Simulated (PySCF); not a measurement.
## Levels of Fr⁶⁸⁺ from EOM-EA-GCCSD

Reference: closed-shell Fr⁶⁹⁺, [Ar]; one electron is added. Calculated with PySCF 2.14, two-component X2C-1e with screened spin-orbit coupling, an even-tempered Gaussian basis (17 s from 8.6 bohr⁻², ratio 2.6; 15 p from 11 bohr⁻², ratio 2.6; 5 d from 12 bohr⁻², ratio 2.8; 3 f from 170 bohr⁻², ratio 2.8); frozen [Ne]; the 64 highest virtual spinors dropped; of the others 54 kept and the rest restored at second order. No Breit or QED terms. Binding energies in eV.

| level | Koopmans |
| --- | --- |
| 3d3/2 | 8015.0 |
| 3d5/2 | 7853.5 |

**Question.** How does correlation move these levels?

**Answer.** 3d3/2: second order 8016.4, EOM-CCSD 8016.2; 3d5/2: second order 7854.6, EOM-CCSD 7854.3.

For comparison, the ionisation energy of Fr⁶⁸⁺ is 8020 ± 50 eV (theoretical estimate listed by NIST; NIST Atomic Spectra Database, ionization energies).

Only part of the computed levels is shown.
